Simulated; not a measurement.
A set of 12 reactions (ligand exchange), with CCSD(T)/CBS values in kJ/mol:

```csv
reaction,ΔE
`[OH][Al]([F])[SH]` + CH₃NH₂ → `C[NH][Al]([OH])[F]` + H₂S,20.6
`O[SiH2][O][GeH2][OH]` + `O[SiH](O)O` → `[OH][GeH2][O][SiH](O)O` + `O[SiH2]O`,-9.0
`[SbH2][TeH]` + `C=C=N` → `C=C=[N][SbH2]` + H₂Te,76.9
`CB[SiH2]BC` + `OC=[Se]` → `CBOC=[Se]` + `CB[SiH3]`,-140.4
`[CH3][GaH][NH]CF` + CH₃NH₂ → `C[NH][GaH][CH3]` + `NCF`,-2.0
`N#[C][Ga]([Cl])[Cl]` + `CC(C)N` → `CC(C)[NH][Ga]([Cl])[Cl]` + `C#N`,-24.0
`F[SiH2]SS` + `B[SeH]` → `B[Se][SiH2]F` + `SS`,4.6
`O=C=[N][GeH]([Cl])[Cl]` + H₂S → `[SH][GeH]([Cl])[Cl]` + `N=C=O`,-0.3
`C[S][Ge][Cl]` + H₂S → `[SH][Ge][Cl]` + CH₃SH,6.7
`[NH2][Ti]([OH])([F])[Cl]` + H₂S → `[OH][Ti]([F])([SH])[Cl]` + NH₃,-20.2
`C[Se]B(Cl)Cl` + `CCO` → `CCOB(Cl)Cl` + `C[SeH]`,-63.4
`BC(Cl)BO` + `C=CN[SiH3]` → `BN([SiH3])C=C` + `OBCCl`,-121.5
```

Gas-phase electronic energies from the program, PBE0-D4/def2-TZVP geometries. CBS: MP2 limit from def2 TZ/QZ plus the TZ coupled-cluster correction, frozen cores. This one scheme is used for every species. DFT in def2-TZVPP. Elements past krypton have def2 core potentials. For Ga, Ge, Sb, Se, Te, Ti outer-core shells are correlated without core-valence functions, which leaves a few kJ/mol of doubt a bond. Scalar relativity is left out up to krypton. One conformer a species, not always the lowest.

Task: Give the mean, mean absolute and largest difference (level minus CCSD(T)/CBS, kJ/mol) for: PBE-D4, r2SCAN-D4, ωB97M-V, PBE, r2SCAN, HF/def2-TZVPP, MP2/def2-TZVPP, SCS-MP2/def2-TZVPP, CCSD/def2-TZVPP, CCSD(T)/def2-TZVPP, MP2/def2-QZVPP, SCS-MP2/def2-QZVPP, HF/CBS(def2), MP2/CBS(def2). (An estimate is asked.)

Result: Computed: 
```csv
level,mean,mean absolute,largest
PBE-D4,2.2,6.2,19.3
r2SCAN-D4,0.8,4.0,8.9
ωB97M-V,-0.2,3.4,-9.4
PBE,2.9,7.1,20.4
r2SCAN,1.1,4.3,8.8
HF/def2-TZVPP,-0.1,10.8,-26.7
MP2/def2-TZVPP,-1.1,3.3,-9.5
SCS-MP2/def2-TZVPP,-1.4,4.0,-13.2
CCSD/def2-TZVPP,-0.4,4.4,-10.0
CCSD(T)/def2-TZVPP,-0.8,3.0,-11.4
MP2/def2-QZVPP,-0.8,2.2,-7.3
SCS-MP2/def2-QZVPP,-1.0,2.6,-7.1
HF/CBS(def2),-0.4,11.1,-28.2
MP2/CBS(def2),-0.3,2.3,-7.5
```

The largest T1 diagnostic in the set is 0.025, for `[OH][Ti]([F])([SH])[Cl]` (customary mark 0.02).

CCSD(T)/CBS is a level of theory with its own doubt, and the functionals carry their triple-zeta basis error, so these figures describe this set and don't rank the functionals.

Wall times of runs on species here (3 to 15 atoms): PBE-D4/def2-TZVPP single point (44 runs), 0.2 to 13 s each on 2 to 4 threads, plus one NVIDIA H100 GPU for 3 of the runs; B97M-V/def2-TZVPP single point (35 runs), 0.55 to 86 s each on 2 to 4 threads, plus one NVIDIA H100 GPU for 2 of the runs; CCSD(T)/def2-QZVPP single point (11 runs), 3 s to 3.2 min each on 2 to 4 threads, plus one NVIDIA H100 GPU for 2 of the runs; PBE0-D4/def2-TZVP vibrational analysis (34 runs), 1.5 s to 4.8 min each on 2 to 4 threads, plus one NVIDIA H100 GPU for 4 of the runs. They ran on various AMD EPYC, Arm Neoverse and Intel Xeon processors (where recorded). Some hosts and some GPUs were shared, and the program was a development build.
